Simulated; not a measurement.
Compare A (`OCC[SiH2]Cl`) with its isomer B (`CO[SiH2]CCl`).

Gas-phase electronic energies from the program, PBE0-D4/def2-TZVP geometries. CBS: MP2 limit from def2 TZ/QZ plus the TZ coupled-cluster correction, frozen cores. DFT in def2-TZVPP. B3LYP here is the variant with VWN-RPA as its local correlation; programs differ in this. Each species was taken in one conformer, which may not be the lowest.

(1) Which isomer does CCSD(T)/CBS put lower? Give the gap. (Estimate.)

(2) Give E(B) − E(A) in kcal/mol with PBE0-D4, r2SCAN-D4, B3LYP-D4, MP2/def2-TZVPP, BLYP-D4, PBE-D4, LDA (SPW92). (Estimate.)

(3) Does the order hold for the free energy at 298.15 K (harmonic terms from PBE0-D4)? (Best estimate.)

Largest T1 diagnostic: 0.010.

Answers

(1) The calculation gave: A, by 10.8 kcal/mol.

(2) Computed: PBE0-D4 12.3, r2SCAN-D4 11.2, B3LYP-D4 8.9, MP2/def2-TZVPP 11.3, BLYP-D4 8.2, PBE-D4 11.8, LDA (SPW92) 12.7. None reverses the order clearly.

(3) The program gave: Yes: G(B) − G(A) = +9.6 kcal/mol, for one conformer each.

In def2-TZVPP, CCSD(T) changes the Hartree–Fock value by +1.9 kcal/mol (the triples alone add +0.1 kcal/mol) and MP2 changes it by +2.7 kcal/mol. At CCSD(T), def2-SVP lies +2.6 kcal/mol from the extrapolated value and def2-TZVPP −0.2 kcal/mol.

Wall times of runs on species here (12 atoms): BLYP-D4/def2-TZVPP single point (2 runs), 2 to 3.2 s each; CCSD(T)/def2-TZVPP single point (2 runs), 3.3 to 3.7 min each. They ran on 4 threads of Arm Neoverse V1 or Arm Neoverse V2 (where recorded). Some hosts were shared, so the times are rough. The program was a development build.
